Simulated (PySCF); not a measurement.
Cl$_{6}$In$_{2}$, singlet, at a GFN2-xTB geometry (such geometries of metal compounds can be far from the true shape) (all electrons, no relativity).

The PySCF input:
```python
from pyscf import gto, scf, dft

mol = gto.Mole()
mol.atom = '''
    In    1.79213589   -0.01152494   -0.00829581
    In   -1.79213589    0.01152494    0.00829581
    Cl    0.01119462    1.74632090   -0.00771055
    Cl    2.77807937   -0.00877940    2.04497948
    Cl    2.75891222   -0.02682813   -2.07061025
    Cl   -0.01119462   -1.74632090    0.00771055
    Cl   -2.75891222    0.02682813    2.07061025
    Cl   -2.77807937    0.00877940   -2.04497948
'''
mol.basis = '3-21g'
mol.verbose = 4
mol.build()

mf = dft.RKS(mol)
mf.xc = 'b3lyp'
mf.kernel()
```

Problem. What does this run give for the number of basis functions, HOMO energy, nuclear repulsion energy, total energy, Mulliken (on the basis functions themselves) charges in atom order?

Solution. 
| Quantity | Result |
|---|---|
| number of basis functions | 140 |
| HOMO energy | -9.49 eV |
| nuclear repulsion energy | 2719.7040 Eh |
| total energy | -14182.8454 Eh |
| Mulliken (on the basis functions themselves) charges in atom order | In1 1.09, In2 1.09, Cl3 -0.40, Cl4 -0.34, Cl5 -0.34, Cl6 -0.40, Cl7 -0.34, Cl8 -0.34 |
